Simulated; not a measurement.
Reactions of `CC[CH2][AlH][CH3]`.

Computed with an electronic-structure code on PBE0-D4/def2-TZVP structures; ΔE is electronic, products minus reactants. CBS: MP2 limit from def2 TZ/QZ plus the TZ coupled-cluster correction, frozen cores. This one scheme is used for every species. DFT in def2-TZVPP. B3LYP here is the variant with VWN-RPA as its local correlation; programs differ in this. One conformer a species, not always the lowest.

```tsv
reaction	MP2/CBS(def2) (kJ/mol)	B3LYP-D4 (kJ/mol)	HF/CBS(def2) (kJ/mol)	PBE0-D4 (kJ/mol)	CCSD(T)/CBS(def2) (kJ/mol)
`CC[CH2][AlH][CH3]` + H₂O → `[CH3][AlH][OH]` + `CCC`	-158	-161	-180	-151	-156
`CC[CH2][AlH][CH3]` + `C=C(N)N` → `C=C(N)NC` + `C[CH2][AlH][CH3]`	40	33	32	37	38
`CC[CH2][AlH][CH3]` + H₂ → `C[CH2][AlH][CH3]` + CH₄	-61	-69	-87	-66	-64
`CC[CH2][AlH][CH3]` + `[SiH3]N[SiH3]` → `[CH3][AlH][N]([SiH3])[SiH3]` + `CCC`	-128	-125	-127	-121	-126
```

Largest T1 diagnostic: 0.011, for `C=C(N)N`.

Wall-clock times of runs on species here: PBE0-D4/def2-TZVP vibrational analysis (9 runs), 0.15 s to 2.8 min each. They ran on 2 to 4 threads of various AMD EPYC and Intel Xeon processors (where recorded). Some shared hosts; development build.
